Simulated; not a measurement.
The gradient vanishes at this geometry of Br3Ge (point group Cs).

```xyz
4

Br     1.0635    -1.4871    -0.7312
Ge    -0.8689    -0.3670     0.5862
Br     1.4413     0.6554     1.1727
Br    -1.6360     1.1989    -1.0277
```
Charge 0, spin multiplicity 2.

Problem. A frequency calculation with PBE/def2-TZVP, unrestricted follows. What does it show?

Solution. Minimum. Vibrational wavenumbers (cm⁻¹): 62, 79, 137, 148, 216, 270. Another start of this set ends 0.83 eV lower at this level (same bonds; that end against this one: Br–Ge 2.35 against 2.38/2.59 Å; sorted bond angles differing by up to 42°, perhaps another electronic state; C3v). At this point <S²> = 0.75.
